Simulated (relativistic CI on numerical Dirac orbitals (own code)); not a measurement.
## Lv⁹⁶⁺: q coefficients and field-shift factors

Computed by Dirac-Coulomb-Breit CI, orbitals from a KLI potential per configuration, derivatives by finite differences, unscaled Slater integrals, QED left out (own radial code, finite nucleus).

CI space (outside the closed core [Ne]): 3s2 3p6 3d2, 3s2 3p5 3d3, 3s2 3p4 3d4, 3s 3p6 3d3, 3s2 3p6 3d 4s, 3s 3p5 3d4, 3s2 3p6 3d 4p, 3s2 3p6 4s2. Levels of other configurations are missing.

With x = (α/α₀)² − 1 an excitation energy changes as ω = ω₀ + qx; K = 2q/ω₀ is the relative enhancement. Terms are leading LS components, so labels can repeat. The field-shift factor is F = δν/δ⟨r²⟩ for the transition from the lowest level.

Lowest level 3s2 3p6 3d2 3F_2.

```csv
Level,ω₀ (cm⁻¹),q (cm⁻¹),F (GHz/fm²)
3s2 3p6 3d2 3P_0,374127,68240,35.4
3s2 3p5 3d3 3D°_2,4160419,571600,1390
3s2 3p5 3d3 3P°_1,4278769,602100,1400
3s2 3p5 3d3 3F°_3,4289699,552300,1400
3s2 3p5 3d3 3P°_0,4306560,611000,1390
3s2 3p6 3d2 3F_3,4834789,5.149e+06,1830
3s2 3p6 3d2 3P_2,4983914,5.159e+06,1830
3s2 3p6 3d2 1G_4,5020840,5.124e+06,1840
3s2 3p6 3d2 3P_1,5081220,5.201e+06,1840
3s2 3p4 3d4 3P_2,8440063,1.171e+06,2920
3s2 3p4 3d4 3P_0,8746908,1.211e+06,2970
3s2 3p5 3d3 5F°_3,8842521,5.688e+06,3240
3s2 3p5 3d3 5G°_4,8912176,5.663e+06,3260
3s2 3p5 3d3 3P°_2,8946556,5.694e+06,3230
3s2 3p5 3d3 3H°_6,8973888,5.573e+06,3270
3s2 3p5 3d3 3G°_5,9002604,5.612e+06,3270
3s2 3p5 3d3 5D°_2,9013514,5.706e+06,3240
3s2 3p5 3d3 5D°_1,9019796,5.715e+06,3190
3s2 3p5 3d3 3H°_4,9036592,5.647e+06,3210
3s2 3p5 3d3 3G°_3,9040151,5.671e+06,3220
3s2 3p5 3d3 5D°_0,9052841,5.71e+06,3200
3s2 3p5 3d3 3G°_4,9124540,5.651e+06,3240
3s2 3p5 3d3 3D°_2,9170025,5.696e+06,3230
```

At this charge energies of transitions that change n are usually good to better than 1 %, and those within a shell (Δn = 0) to a few per cent.

(1) Which transition from the lowest level has the largest |K|?

Results:

(1) 3s2 3p6 3d2 3F_3 at 4834789 cm⁻¹, K = 2.13.
